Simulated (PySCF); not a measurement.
Rf⁹⁴⁺ (rutherfordium, charge +94): Hartree-Fock from Schrödinger to Dirac-Coulomb-Breit

Occupied: 1s1/2, 2s1/2, 2p1/2, 2p3/2. Hartree-Fock calculated with PySCF 2.14 in an uncontracted even-tempered set (15 s from 33 bohr⁻², ratio 2.7; 14 p from 40 bohr⁻², ratio 2.7), Gaussian nucleus throughout. NR is non-relativistic, sf-X2C the spin-free one-electron X2C Hamiltonian, X2C adds the bare one-electron spin-orbit term, X2C-SNSO screens it by Boettger's factors, DC is four-component Dirac-Coulomb, and the Gaunt and Breit terms are added at first order (total energies over the DC spinors, levels after relaxing the spinors in that mean field). QED terms are absent. Levels marked empty are virtual spinors of this ion.

| level (eV) | NR | sf-X2C | X2C | X2C-SNSO |
| --- | --- | --- | --- | --- |
| 1s1/2 | -140436.9 | -168779.9 | -168639.8 | -168646.3 |
| 2s1/2 | -32825.1 | -41379.1 | -41343.1 | -41344.7 |
| 2p1/2 | -32278.4 | -34884.6 | -40670.1 | -40506.4 |
| 2p3/2 | -32278.4 | -34884.6 | -33092.8 | -33123.8 |
| 3s1/2 (empty) | -13940.6 | -16696.5 | -16689.8 | -16690.1 |
| 3p1/2 (empty) | -13766.6 | -14856.7 | -16448.8 | -16405.2 |
| 3p3/2 (empty) | -13766.6 | -14856.7 | -14341.7 | -14350.7 |

**Question.** Where do the four-component calculations put these levels?

**Answer.** 1s1/2: DC -168961.4, DC+Gaunt -168201.3, DC+Breit -168247.5; 2s1/2: DC -41403.7, DC+Gaunt -41308.1, DC+Breit -41316.1; 2p1/2: DC -40576.3, DC+Gaunt -40411.1, DC+Breit -40423.9; 2p3/2: DC -33154.9, DC+Gaunt -33065.2, DC+Breit -33078.7; 3s1/2 (empty): DC -16704.5, DC+Gaunt -16678.3, DC+Breit -16681.8; 3p1/2 (empty): DC -16424.1, DC+Gaunt -16381.4, DC+Breit -16386.2; 3p3/2 (empty): DC -14357.6, DC+Gaunt -14333.6, DC+Breit -14338.5 (eV).

| Hamiltonian | E (hartree) | E − E(DC) (hartree) | CPU seconds |
| --- | --- | --- | --- |
| NR | -20732.6447 | 3673.1720 | 0.38 |
| sf-X2C | -24223.4599 | 182.3568 | 0.3 |
| X2C | -24390.1952 | 15.6216 | 0.3 |
| X2C-SNSO | -24382.5105 | 23.3062 | 0.3 |
| DC | -24405.8168 | 0.0000 | 16 |
| DC+Gaunt | -24359.9612 | 45.8556 | 26 |
| DC+Breit | -24363.6263 | 42.1905 | 73 |

Weight of the small component: 1s1/2 0.171, 2s1/2 0.0422, 2p1/2 0.0424, 2p3/2 0.0341, 3s1/2 0.0168, 3p1/2 0.0167, 3p3/2 0.0145.

Koopmans' value for the highest occupied level at DC+Breit: 33078.7 eV, against an ionisation energy of 33100 ± 400 eV (theoretical estimate listed by NIST; NIST Atomic Spectra Database, ionization energies); the former lacks relaxation, correlation, QED and recoil.

The whole ladder took 120 s of wall time on 1 thread of Neoverse-N1 (shared host), launched as `OMP_NUM_THREADS=1 python relrun2.py TASK.json OUT` (a driver that calls PySCF for each Hamiltonian).
